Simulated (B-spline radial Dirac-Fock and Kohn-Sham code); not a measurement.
## Ac⁴²⁺: scattering cross sections and density moments

System: actinium as Ac⁴²⁺ in the configuration [Kr] 4d10 4f1.

Input of the calculation (task.json; shells as n, l, electrons):

```json
{"items": [{
  "Z": 89,
  "q": 42,
  "cfg": [[1, 0, 2], [2, 0, 2], [2, 1, 6], [3, 0, 2], [3, 1, 6], [3, 2, 10], [4, 0, 2], [4, 1, 6], [4, 2, 10], [4, 3, 1]],
  "A": 227,
  "rrms": 5.6697,
  "do": ["scatter"],
  "s": [0.0, 0.05, 0.1, 0.15, 0.2, 0.25, 0.3, 0.35, 0.4, 0.45, 0.5, 0.6, 0.7, 0.8, 0.9, 1.0, 1.1, 1.2, 1.4, 1.6, 1.8, 2.0, 2.5, 3.0, 3.5, 4.0, 5.0, 6.0],
  "pz": [0, 0.1, 0.2, 0.3, 0.4, 0.5, 0.6, 0.8, 1.0, 1.2, 1.4, 1.6, 1.8, 2.0, 2.5, 3.0, 4.0, 5.0, 7.0, 10.0, 15.0, 20.0, 30.0, 40.0, 60.0, 100.0],
  "hv_scatter": [1000, 2000, 8047.8, 17479.3, 20000, 30000, 500000, 1000000]
}]}
```

Launch: `python xray_run.py task.json out`

Calculated with a radial atomic solver, using Dirac-Fock orbitals of the configuration average with a finite nucleus.

* Sum of ⟨r⟩: 9.477 bohr
* Sum of ⟨r²⟩: 2.896 bohr²
* Sum of ⟨1/r⟩: 674.87 per bohr
* Langevin diamagnetic susceptibility: -2.29 × 10⁻⁶ cm³/mol
* Lamb shielding (α²/3)Σ⟨1/r⟩: 11980 ppm

Coherent scattering is the Thomson cross section weighted by f₀², without anomalous dispersion; incoherent scattering is Klein-Nishina weighted by S. The Lamb formula is the non-relativistic shielding expression. Electron correlation is left out. A dash stands where the photon energy is too low for the impulse approximation behind that column.

```tsv
hν (keV)	coherent (b)	incoherent (b)	incoherent per electron (b)
1	1465	–	–
2	1452	–	–
8.0478	1230	–	–
17.4793	766.4	5.967	0.127
20	672.7	6.934	0.148
30	431.5	10.14	0.216
500	4.467	12.93	0.275
1000	1.184	9.723	0.207
```

Incoherent scattering overtakes coherent scattering between 30 and 500 keV.
